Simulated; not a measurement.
Results of a calculation; reference values are marked as such.
All-electron atom: Ac XII in [Xe] 4f14 5d10. Code: a radial shooting solver on a logarithmic mesh with Libxc functionals. Model: Dirac Kohn-Sham, BLYP, spin-unpolarised, spherical densities, finite nucleus; Fermi nuclear charge, rms radius 5.6697 fm.

Radial electron density D(r) = 4 pi r^2 rho(r):

```
   r/bohr * D(r) (the largest magnitude, 170, reaches the edge; | marks zero)
0.0007532 |   *
 0.001005 |     *
 0.001329 |        *
 0.001773 |            *
 0.002365 |                 *
 0.003154 |                       *
 0.004207 |                              *
 0.005566 |                                     *
 0.007423 |                                          *
 0.009901 |                                           *
  0.01321 |                                         *
  0.01761 |                                      *
  0.02349 |                                       *
  0.03108 |                                               *
  0.04146 |                                                      *
  0.05529 |                                                   *
  0.07375 |                                            *
  0.09836 |                                                *
   0.1301 |                                                    *
   0.1736 |                                       *
   0.2315 |                               *
   0.3088 |                                     *
   0.4118 |                          *
   0.5449 |             *
   0.7268 |          *
   0.9694 |      *
    1.293 | *
    1.724 *
    2.282 *
    3.043 *
```

D(r) has 4 maxima, at r = 0.00936, 0.0442, 0.123, 0.309 bohr, and minima at 0.0189, 0.0780, 0.221 bohr, inside which lie 2.05, 10.94, 30.21 electrons.

The calculation behind this needed 5.4 s of wall time on one thread of Arm Neoverse N1. The host was shared with other jobs, which can slow a run.
